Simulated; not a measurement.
The numbers below are computed, except where a source is named.
Mn+, configuration [Ar] 3d5 4s1. Level of theory: non-relativistic Kohn-Sham, SCAN, spin-unpolarised, spherical densities, point nucleus; meta-GGA in the generalised Kohn-Sham scheme (a radial shooting solver on a logarithmic mesh with Libxc functionals).

Radial electron density D(r) = 4 pi r^2 rho(r):

r (bohr),D(r) (e/bohr)
0.004483,2.132
0.005884,3.424
0.007662,5.313
0.01006,8.124
0.0131,11.84
0.01719,16.65
0.02238,21.84
0.02938,26.71
0.03825,29.55
0.05021,29.32
0.06538,26.38
0.08582,23.35
0.1117,24.06
0.1467,29.11
0.191,33.03
0.2507,29.32
0.3264,19.33
0.4285,12.01
0.5579,12.67
0.7323,14.97
0.9536,12.36
1.252,6.796
1.63,2.967
2.139,1.299
2.786,0.6696
3.656,0.2842
4.761,0.07570
6.249,0.009320
8.138,0.0005018

D(r) has 3 maxima, at r = 0.0431, 0.197, 0.738 bohr, and minima at 0.0945, 0.472 bohr, inside which lie 2.13, 10.62 electrons.

Cost: the run behind this took 0.11 s of wall time on one thread (processor not recorded).
